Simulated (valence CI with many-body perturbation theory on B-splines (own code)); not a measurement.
## From CI to CI+MBPT in Md XCVII

Computed by relativistic CI+MBPT: three valence electrons over a frozen Dirac-Fock core [He], a basis of 11 s, 11 p, 9 d, 7 f, 5 g, 2 h, 1 i functions for each j, with the one-electron correlation potential Σ1 (screened to all orders), the two-electron term Σ2, the three-electron term Σ3, Breit, model QED; selected single and double excitations, second order for the rest (own B-spline code, finite nucleus).

The last digits are not significant, and no measured levels were compared; by estimate large intervals hold to a few tenths of a per cent, small ones and those within an open d or f shell to about a per cent.

Each rung adds one term. CI alone is the Dirac-Coulomb CI over the frozen core; QED comes last and gives the full result, which names the levels. Energies are above (2s^2 2p1/2) J=1/2 on the same rung, in eV.

Levels are named by their leading jj configuration (3d3/2^4 stands for four electrons in 3d with j = 3/2), which in mixed levels can hold well under half, so a name can repeat and another be missing. Letters in brackets count levels of one name in rising energy.

```csv
Level,CI alone,+ Σ1,+ Σ2,+ Σ3,+ Breit,Full
(2s 2p1/2^2) J=1/2,469,469,468,468,535,478
(2s^2 2p3/2) J=3/2,6617,6618,6618,6618,6541,6541
(2s 2p1/2 2p3/2) J=3/2 [a],6951,6951,6951,6951,6931,6875
(2s 2p1/2 2p3/2) J=5/2,7024,7024,7024,7024,6972,6916
(2s 2p1/2 2p3/2) J=3/2 [b],7130,7130,7130,7129,7096,7041
(2s 2p1/2 2p3/2) J=1/2,7118,7118,7118,7118,7099,7043
(2p1/2^2 2p3/2) J=3/2,7600,7599,7598,7598,7637,7525
(2s 2p3/2^2) J=5/2,13607,13607,13607,13607,13493,13438
(2s 2p3/2^2) J=1/2,13750,13750,13750,13750,13666,13611
(2s 2p3/2^2) J=3/2,13768,13768,13768,13768,13668,13612
(2p1/2 2p3/2^2) J=3/2,14139,14139,14139,14139,14094,13982
(2p1/2 2p3/2^2) J=5/2,14184,14183,14183,14183,14111,13999
(2p1/2 2p3/2^2) J=1/2,14245,14245,14244,14244,14209,14097
(2p3/2^3) J=3/2,20832,20833,20833,20832,20713,20602
(2s^2 3s) J=1/2,23147,23148,23148,23148,23056,23063
(2s^2 3p1/2) J=1/2,23296,23297,23297,23297,23221,23211
(2s 2p1/2 3s) J=1/2 [a],23463,23464,23464,23463,23427,23379
(2s 2p1/2 3s) J=3/2,23516,23516,23515,23515,23461,23412
(2s 2p1/2 3s) J=1/2 [b],23566,23566,23566,23566,23520,23472
(2s 2p1/2 3p1/2) J=1/2 [a],23587,23587,23587,23587,23566,23501
(2s 2p1/2 3p1/2) J=3/2,23641,23641,23640,23640,23598,23533
(2s 2p1/2 3p1/2) J=1/2 [b],23715,23715,23715,23715,23689,23624
(2p1/2^2 3s) J=1/2,24011,24010,24010,24010,24037,23933
(2p1/2^2 3p1/2) J=1/2,24122,24122,24121,24121,24163,24043
(2s^2 3p3/2) J=3/2,25250,25251,25251,25250,25153,25144
(2s^2 3d3/2) J=3/2,25340,25341,25340,25340,25237,25225
(2s 2p1/2 3p3/2) J=3/2 [a],25563,25563,25563,25563,25523,25458
(2s 2p1/2 3p3/2) J=5/2,25620,25620,25620,25620,25558,25494
(2s 2p1/2 3p3/2) J=3/2 [b],25626,25626,25626,25625,25569,25504
(2s 2p1/2 3p3/2) J=1/2,25627,25628,25627,25627,25573,25509
(2s 2p1/2 3d3/2) J=3/2 [a],25635,25635,25635,25635,25593,25525
```

(1) How does the ionisation energy move along the ladder, and which term matters most?

Answers

(1) CI alone 40251, + Σ1 40252, + Σ2 40252, + Σ3 40251, + Breit 40145, + QED 40133 eV. The largest step is Breit, -107 eV. NIST lists 40100 ± 400 eV (theoretical).

Time and hardware: the calculation behind this took 2.4 min on one thread of Intel Xeon Platinum 8259CL (Skylake/Cascade Lake). The host was shared with other jobs.
